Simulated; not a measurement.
Reactions of `O[SiH2]S[SiH](F)F`.

Isolated molecules relaxed with PBE0-D4/def2-TZVP; ΔE leaves out vibrations. CBS: MP2 limit from def2 TZ/QZ plus the TZ coupled-cluster correction, frozen cores. This one scheme is used for every species. No spin–orbit coupling; open shells (•) take unrestricted orbitals. For Ge outer-core shells are correlated without core-valence functions, which leaves a few kJ/mol of doubt a bond. Scalar relativity is left out up to krypton. One conformer a species, not always the lowest.

(1) Order these by ΔE at CCSD(T)/CBS, lowest first. (Best estimate.)
A. `O[SiH2]S[SiH](F)F` → `O[SiH2][S]`• + `F[SiH]F`•
B. `O[SiH2]S[SiH](F)F` → `F[Si]F` + `O[SiH2]S`
C. `O[SiH2]S[SiH](F)F` + `C=C` → `C=C[SiH2]S[SiH](F)F` + H₂O
D. `O[SiH2]S[SiH](F)F` → `[OH]`• + `F[SiH](F)S[SiH2]`•
E. `O[SiH2]S[SiH](F)F` + H₂ → `F[SiH2]F` + `O[SiH2]S`
F. `O[SiH2]S[SiH](F)F` + `CN[SiH2]O` → `CN([SiH2]O)[SiH](F)F` + `O[SiH2]S`
G. `O[SiH2]S[SiH](F)F` + CH₃OH → `CO[SiH2]S[SiH](F)F` + H₂O
H. `O[SiH2]S[SiH](F)F` + `[OH][GeH3]` → `F[SiH](F)[O][GeH3]` + `O[SiH2]S`

Largest T1 diagnostic: 0.015, for `F[Si]F`.

## Answers

(1) H (-18.7 kcal/mol), F (-4.7 kcal/mol), G (-1.0 kcal/mol), E (+11.8 kcal/mol), C (+20.6 kcal/mol), B (+50.4 kcal/mol), A (+99.3 kcal/mol), D (+130.9 kcal/mol).

Wall times of runs on species here: PBE0-D4/def2-TZVP relaxation (18 runs), 0.15 s to 2.4 min each. They ran on 2 to 4 threads of various AMD EPYC, Arm Neoverse and Intel Xeon processors (where recorded), plus one NVIDIA H100 GPU for 3 of the runs. Some shared hosts and GPUs; development build.
